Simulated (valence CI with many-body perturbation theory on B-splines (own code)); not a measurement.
Questions on Lv LXXXV

Calculated by relativistic CI+MBPT: four valence electrons over a frozen Dirac-Fock core [Ar] 3d10, radial functions for each j: 11 s, 11 p, 9 d, 7 f, 5 g, 2 h, 1 i, with the one-electron correlation potential Σ1 (screened to all orders), the two-electron term Σ2, the three-electron term Σ3, Breit, model QED; selected single and double excitations, second order for the rest (own B-spline code, finite nucleus).

The last digits are not significant, and no measured levels were compared; by estimate large intervals hold to a few tenths of a per cent, small ones and those within an open d or f shell to about a per cent. The start configuration was taken from a lighter ion of the sequence.

Levels are named by their leading jj configuration (3d3/2^4 stands for four electrons in 3d with j = 3/2), which in mixed levels can hold well under half, so a name can repeat and another be missing.

Rates and lifetimes use the calculated energies. Strong lines usually hold to 10 to 20 %, long lifetimes can be off by a factor of two.

**Question.** What is the ground level?

**Answer.** (4s^2 4p1/2^2) J=0, composition 67 % 4s²4p² ³P + 33 % 4s²4p² ¹S.

**Question.** How well does LS coupling describe the low levels?

**Answer.** Among the lowest 20 levels the leading LS term, summed over configurations, holds 51 % on average. For single configurations the figures are 50 % in LS and 99 % in jj coupling. Terms mix most in the J = 2 level at 142.67 Ry, where the leading one holds 26 %.

**Question.** Where does the other parity begin?

**Answer.** At (4s 4p1/2^2 4p3/2) J=2, 102.59 Ry.

**Question.** What is the ionisation energy?

**Answer.** 8533.9 eV.

**Question.** What are the static dipole polarisabilities of the lowest levels?

**Answer.** (4s^2 4p1/2^2) J=0 0.00147 bohr³, of which the core gives 0.000231.

**Question.** Name the longest-lived excited levels whose lifetime is computed, and their main decay.

**Answer.** (4s^2 4p1/2 4p3/2) J=2 at 86.96 Ry lives 342 ps, mostly by E2 to (4s^2 4p1/2^2) J=0; (4s^2 4p1/2 4p3/2) J=1 at 86.46 Ry lives 122 ps, mostly by M1 to (4s^2 4p1/2^2) J=0.

Timing: the run behind this took 10 min of wall time on one thread of AMD EPYC 7571. The host was shared with other jobs, which can slow a run.
